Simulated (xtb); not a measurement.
H4F4Ga2N2, singlet, geometry from GFN2-xTB (such geometries of metal compounds can be far from the true shape), atoms displaced at random by about 0.06 Å a coordinate; GFN2-xTB (xtb).

Starting point, a job that works:

xtb was given this input:
```
$ xtb mol.xyz --gfn 2 --chrg 0 --uhf 0 --opt --json

# file mol.xyz
12

Ga     1.34373029     0.00326256    -0.04442034
Ga    -1.36820404    -0.07765916    -0.03936475
N      0.04226080     1.39868693    -0.01406063
H      0.20329815     2.05508354    -0.84793897
H      0.00091927     2.12739079     0.80687722
F      2.23301842    -0.02662444     1.45699493
F      2.16446430    -0.04612517    -1.56301615
N     -0.10153729    -1.43645516    -0.09360194
H     -0.07746654    -1.95070543    -0.75293625
H     -0.03616578    -2.03685085     0.84824150
F     -2.17787160     0.09493984     1.53082306
F     -2.21508369     0.11143168    -1.50357377
```

It converges to -29.53040 Eh.

Edit:
```diff
-$ xtb mol.xyz --gfn 2 --chrg 0 --uhf 0 --opt --json
+$ xtb mol.xyz --gfn 2 --chrg 0 --uhf 0 --opt --solvent --json
```

What does the program do after this edit?

An option is misspelt. The program ignores the option; the run is otherwise unchanged.

Edit:
```diff
-$ xtb mol.xyz --gfn 2 --chrg 0 --uhf 0 --opt --json
+$ xtb mol.xyz --gfn 2 --chrg 0 --uhf 0 --opt --cycles 2 --json
```

What happens when this is run?

--cycles 2 stops the optimiser early. The run doesn't converge: `*** FAILED TO CONVERGE GEOMETRY OPTIMIZATION IN 2 ITERATIONS ***`.

Edit:
```diff
-$ xtb mol.xyz --gfn 2 --chrg 0 --uhf 0 --opt --json
+$ xtb mol.xyz --gfn 3 --chrg 0 --uhf 0 --opt --json
```

What does the program do after this edit?

--gfn 3 names no method. The program accepts it and gives the same energy as the correct input, -29.53040 Eh, so here the slip does no harm.
